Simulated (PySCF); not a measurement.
Match the calculated data to a structure.

All candidates are C3H12BPSi.

| technique | computed result |
| --- | --- |
| Polarisability | 109.1 au [CAM-B3LYP/def2-SVPD] |
| Triplet | lowest triplet excitation (Tamm–Dancoff): 3.97 eV [TDA CAM-B3LYP/def2-SVPD] |
| Rotational structure | rotational constants A, B, C: 3.565, 0.979, 0.821 GHz [PBE0-D3(BJ)/def2-SVP] |
| 1H NMR | chemical shifts (computed TMS as zero) by class: 8.22 (1 H), 4.18 (3 H), 2.71 (1 H), 1.76 (2 H), 1.68 (2 H), 0.78 (3 H) ppm [GIAO PBE0/pcSseg-1] |
| UV, first state | lowest singlet excitation: 4.89 eV (254 nm, f = 0.051) [TDDFT CAM-B3LYP/def2-SVPD] |
| UV, strongest line | among the 10 lowest singlet transitions: S4 at 6.49 eV (191 nm, f = 0.072) [TDDFT CAM-B3LYP/def2-SVPD] |
| 13C NMR | chemical shifts (computed TMS as zero) by class: 38.6 (1 C), 25.2 (1 C), 20.5 (1 C) ppm [GIAO PBE0/pcSseg-1] |

Electronic properties: PySCF, gas phase, density fitting. Levels stand in brackets. One conformer (not necessarily the lowest) at the PBE0-D3(BJ)/def2-SVP geometry, without solvent, vibrations or thermal averaging. NMR classes are plain means over equivalent atoms (diastereotopic ones count apart unless rotation or inversion swaps them), as if these changed places fast.

**Question.** Which candidate is it?
A. `CCB(C)P[SiH3]`
B. `CCCBP[SiH3]`
C. `BP[SiH2]CCC`
D. `CC(C)BP[SiH3]`

**Answer.** B. It is `CCCBP[SiH3]`. Numbering: `[CH3:1][CH2:2][CH2:3][BH:4][PH:5][SiH3:6]`. 3 carbons fall into 3 classes; from least to most shielded: sp3 carbon bound to boron [C3] (38.6 ppm), chain CH2 carbon [C2] (25.2 ppm), methyl carbon [C1] (20.5 ppm). Hydrogen classes from least to most shielded: 1 H on a three-coordinate boron, B4 (8.22 ppm), 3 H on an SiH3 silicon, Si6 (4.18 ppm), 1 H on a three-coordinate phosphorus, P5 (2.71 ppm), 2 H on an sp3 carbon bound to boron, C3 (1.76 ppm, a mean of values up to 0.7 ppm apart in this geometry), 2 H on a chain CH2 carbon, C2 (1.68 ppm), 3 H on a methyl carbon, C1 (0.78 ppm, a mean of values up to 0.7 ppm apart in this geometry). The optimised geometry has point group C1 and is an asymmetric top.

The others, at the same levels:
- `BP[SiH2]CCC` fails: its computed 13C shifts are 21.8 (1 C), 16.8 (1 C), 16.3 (1 C) ppm, 1H shifts are 8.23 (2 H), 4.64 (2 H), 3.54 (1 H), 1.55 (2 H), 1.01 (3 H), 0.93 (2 H) ppm and lowest triplet excitation (Tamm–Dancoff) is 3.51 eV (against 3.97 eV).
- `CCB(C)P[SiH3]` fails: its computed 13C shifts are 28.2 (1 C), 12.6 (1 C), 10.7 (1 C) ppm, 1H shifts are 4.11 (3 H), 2.23 (1 H), 1.56 (2 H), 1.09 (3 H), 1.02 (3 H) ppm and lowest singlet excitation is 5.06 eV (245 nm, f = 0.046) (against 4.89 eV).
- `CC(C)BP[SiH3]` fails: it has 2 carbon classes against 3; its computed 13C shifts are 27.1 (1 C), 18.5 (2 C) ppm, 1H shifts are 8.06 (1 H), 4.25 (3 H), 2.90 (1 H), 1.84 (1 H), 0.93 (6 H) ppm and rotational constant A is 3.360 GHz (against 3.565 GHz).

Each candidate is one conformer, not necessarily the lowest. Dipoles, sizes and rotational constants follow the conformer. The torsions of the flexible species, by atom-mapped SMILES:
- `[CH3:1][CH2:2][CH2:3][BH:4][PH:5][SiH3:6]`: C1–C2–C3–B4 -65°, C2–C3–B4–P5 149°, C3–B4–P5–Si6 -135°
- `[BH2:1][PH:2][SiH2:3][CH2:4][CH2:5][CH3:6]`: B1–P2–Si3–C4 177°, P2–Si3–C4–C5 172°, Si3–C4–C5–C6 62°
- `[CH3:1][CH2:2][B:3]([CH3:4])[PH:5][SiH3:6]`: C1–C2–B3–C4 16°, C2–B3–P5–Si6 -124°
- `[CH3:1][CH:2]([CH3:3])[BH:4][PH:5][SiH3:6]`: C1–C2–B4–P5 129°, C2–B4–P5–Si6 48°

Wall-clock times with 18 atoms in the input: PBE0/pcSseg-1 NMR shielding (4 runs), 20 to 32 s each; PBE0-D3(BJ)/def2-SVP geometry optimisation (2 runs), 50 s to 1.7 min each; TDDFT CAM-B3LYP/def2-SVPD (3 runs), 99 s to 3.2 min each. They ran on one thread of Arm Neoverse V1 or Intel Xeon 6975P-C (where recorded). The times give a sense of scale, and aren't a controlled comparison. Some hosts were shared, so the times are rough.
